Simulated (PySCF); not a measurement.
Magnetic shielding above rings: a mixed set.

Probes without a nucleus sit at each ring's centroid and 1 Å off its mean plane on both sides; NICS is minus the shielding there, NICSzz its component along the normal. Level: GIAO PBE0/pcSseg-1 (PySCF, non-relativistic, gas phase) on the GFN2-xTB geometries, one conformer each. Atom numbers follow the mapped SMILES.

Problem. Order these rings by mean NICS(1)zz, lowest (most negative) first (ppm).
A. ring P4–C5–C6 in `[CH3:1][SiH:2]([CH3:3])[P:4]1[CH:5]=[C:6]1[F:7]`
B. ring P2–P3–P4 in `[SiH3:1][p:2]1[pH:3][p:4]1[SiH3:5]`
C. ring C2–C3–P4 in `[F:1][C:2]1=[CH:3][P:4]1[PH2:5]`
D. ring C4–C5–C6–C7–C8–C9 in `[S:1]=[C:2]=[N:3][CH:4]1[CH2:5][CH2:6][CH2:7][CH2:8][CH2:9]1`
E. ring P4–C5–C6–Si7–C9–C10 in `[N:1]#[C:2][CH2:3][P:4]1[CH2:5][CH2:6][SiH:7]([F:8])[CH2:9][CH2:10]1`
F. ring C3–P4–C5–O6–C7 in `[CH2:1]=[CH:2][c:3]1[p:4][cH:5][o:6][c:7]1[CH:8]=[O:9]`
G. ring C5–C6–C7–S8–N9 in `[CH3:1][C:2]([CH3:3])([CH3:4])[c:5]1[cH:6][cH:7][s:8][n:9]1`

Solution. G (-28.7), B (-27.1), F (-21.9), C (-10.4), A (-8.7), D (1.1), E (4.2).

```json
{"SMILES": "CC(C)(C)c1ccsn1", "ring": "5-membered ring with N and S; formal bonds all aromatic", "NICS(0)": "-12.6", "NICS(1)": "-12.0", "NICS(1)zz": "-28.7", "HOMA": "–", "rms pucker (Å)": "0.00", "ring atoms with four or more neighbours": "0"}
{"SMILES": "[SiH3]p1[pH]p1[SiH3]", "ring": "3-membered ring with 3 P; bonds drawn aromatic by RDKit's count", "NICS(0)": "-38.8", "NICS(1)": "-11.2", "NICS(1)zz": "-27.1", "HOMA": "–", "rms pucker (Å)": "0.00", "ring atoms with four or more neighbours": "0"}
{"SMILES": "C=Cc1pcoc1C=O", "ring": "5-membered ring with O and P; formal bonds all aromatic", "NICS(0)": "-9.8", "NICS(1)": "-10.0", "NICS(1)zz": "-21.9", "HOMA": "0.48", "rms pucker (Å)": "0.00", "ring atoms with four or more neighbours": "0"}
{"SMILES": "FC1=CP1P", "ring": "3-membered ring with P; formal bonds 1 double, 2 single", "NICS(0)": "-24.6", "NICS(1)": "-4.1", "NICS(1)zz": "-10.4", "HOMA": "-1.41", "rms pucker (Å)": "0.00", "ring atoms with four or more neighbours": "0"}
{"SMILES": "C[SiH](C)P1C=C1F", "ring": "3-membered ring with P; formal bonds 1 double, 2 single", "NICS(0)": "-24.5", "NICS(1)": "-3.8", "NICS(1)zz": "-8.7", "HOMA": "-1.60", "rms pucker (Å)": "0.00", "ring atoms with four or more neighbours": "0"}
{"SMILES": "S=C=NC1CCCCC1", "ring": "6-membered carbocycle; formal bonds all single", "NICS(0)": "-2.0", "NICS(1)": "-2.4", "NICS(1)zz": "1.1", "HOMA": "–", "rms pucker (Å)": "0.24", "ring atoms with four or more neighbours": "6"}
{"SMILES": "N#CCP1CC[SiH](F)CC1", "ring": "6-membered ring with P and Si; formal bonds all single", "NICS(0)": "-3.1", "NICS(1)": "-2.6", "NICS(1)zz": "4.2", "HOMA": "–", "rms pucker (Å)": "0.31", "ring atoms with four or more neighbours": "5"}
```

NICS(0) gives another order. The isotropic NICS(1) gives another order. HOMA uses Krygowski's 1993 parameters; it is left out where a ring has a four-coordinate atom, a triple bond, no multiple bond or a kind of bond without parameters. NICS(1) and NICS(1)zz are means over the two faces.

Time and hardware: 7 timed runs behind this (PBE0/pcSseg-1 NMR shielding; inputs of 8 to 21 atoms) took 17 s to 2.1 min of wall time each (median 46 s), on one thread of Arm Neoverse N1 or Arm Neoverse V2 (where recorded). Some hosts were shared, so the times are rough.
